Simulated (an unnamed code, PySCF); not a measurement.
Energy difference R1 → P1, each structure at its B3LYP-D3(BJ)/def2-TZVP stationary point, reached from a drawn start; harmonic modes at that level show minima.
R1, ClH7OSiSn (SMILES Cl.[SiH3][O][SnH3]) (charge 0, multiplicity 1):
```tsv
atom	x (Å)	y (Å)	z (Å)
Si	-1.6420	-0.5578	0.2143
O	-0.1823	0.1054	-0.1587
Sn	1.6700	-0.1447	0.5654
H	-2.0003	-0.2746	1.6263
H	-2.6549	0.0338	-0.6857
H	-1.6098	-2.0303	0.0328
H	1.4964	-1.3096	1.8019
H	2.5746	-0.6926	-0.7659
H	2.1131	1.3947	1.1356
Cl	0.2926	2.1843	-2.3320
H	-0.0576	1.2913	-1.4339
```
P1, ClH7OSiSn (SMILES [OH][SnH3].[SiH3]Cl) (charge 0, multiplicity 1):
```xyz
11

Si    -1.918    -0.586    -0.766
Cl    -0.445    -1.852    -1.515
H     -3.189    -1.334    -0.876
H     -1.971     0.632    -1.587
H     -1.632    -0.305     0.651
O      0.736     1.056    -0.515
Sn     1.692     0.552     1.157
H      0.983     0.493    -1.257
H      3.360     0.425     0.794
H      1.054    -0.933     1.716
H      1.332     1.853     2.197
```

P less R. No zero-point or thermal terms; no spin–orbit coupling. One arrangement of each flexible species, with no search for the lowest. No counterpoise correction.

Cores are frozen in the correlated methods.

The values were computed with the unnamed code (Gaussian orbitals); PySCF for the D3/D4 terms. No computed number here is a measurement. Elements past Kr take the def2 small-core potentials, without spin–orbit coupling.

Task: Estimate the reaction energy that PBE0-D3(BJ)/def2-TZVPPD returns for this input.

Result: 17 kJ/mol

Task: Give the reaction energy at the level MP2/def2-QZVPPD.

Result: 24 kJ/mol

Task: Give the reaction energy at the level PBE/def2-TZVPPD.

Result: 16 kJ/mol

The unnamed code is a program for electronic structure.
